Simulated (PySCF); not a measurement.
# 31P chemical shifts

- σ from GIAO-PBE0/pcSseg-1
- geometry from GFN2-xTB
- code: PySCF 2.14
- a single conformation, no solvent, non-relativistic, equivalent nuclei averaged

Shieldings were converted by a linear fit to measured shifts: 31P (scatter 18.1 ppm rms vs H3PO4, solution or neat liquid). Occasional misses reach two or three times the rms, and more in compound classes unlike the fitted ones.

(1) Give the 31P shifts of `COC(=O)PC`.

(2) Order these by 31P shift, lowest first.
A. CC/C(C)=P/CN(C)C
B. C#CP1Cc2ccccc2C1
C. Cc1ccpc2ccccc12
D. O=[PH]1CC1
E. FC(F)(F)CC#P

Answers

(1) 
```tsv
compound	environment	δ (ppm)
COC(=O)PC	phosphorus bonded to 2 C, H	-70.9
```

(2) D (-83.5 ppm, phosphorus bonded to 2 C, O, H, in a 3-membered ring), B (-27.2 ppm, phosphorus bonded to 3 C, in a 5-membered ring), E (8.7 ppm, phosphorus bonded to C), C (197.9 ppm, phosphorus bonded to 2 C, in a 6-membered ring), A (214.8 ppm, phosphorus bonded to 2 C).

Timing: 6 timed runs behind this (PBE0/pcSseg-1 NMR shielding; inputs of 9 to 25 atoms) needed 6.7 s to 3.2 min of wall time each (median 44 s), on one thread of Arm Neoverse V1 or Arm Neoverse V2 (where recorded). Some hosts were shared, so the times are rough.
